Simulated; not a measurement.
Results of a calculation; reference values are marked as such.
Task: These are the eigenvalues of the occupied orbitals of an atom or ion with whole-number occupations (hartree). Code: a radial shooting solver on a logarithmic mesh with Libxc functionals. Model: Dirac Kohn-Sham, LDA (Slater exchange, Perdew-Wang correlation), spin-unpolarised, spherical densities, point nucleus.

1s1/2: -3517.918
2s1/2: -638.4685
2p1/2: -614.1237
2p3/2: -518.6461
3s1/2: -156.9073
3p1/2: -145.8781
3p3/2: -124.3577
3d3/2: -106.3814
3d5/2: -101.8541
4s1/2: -38.10111
4p1/2: -33.26692
4p3/2: -27.88247
4d3/2: -20.04249
4d5/2: -19.03854
4f5/2: -8.80992
4f7/2: -8.57099
5s1/2: -8.37171
5p1/2: -6.63813
5p3/2: -5.52909
5d3/2: -3.05969
5d5/2: -2.91210
6s1/2: -2.12787
6p1/2: -1.67639

Which element is it, and in what charge state? The configuration may be excited. Open shells, if any, fill j = l - 1/2 first.

Result: Z = 85, astatine, charge +4: At4+ in [Hg] 6p1. The list shows which subshells hold electrons but not how many an open one holds; the 1s level, -3517.9 hartree, gives Z - s = 83.9 by -(Z - s)^2/2, which with screening and relativity narrows Z to a few neighbours, and the depths of the outer levels then fix element, charge and occupations together.

The run behind this took 0.2 s of wall time on one thread (processor not recorded).
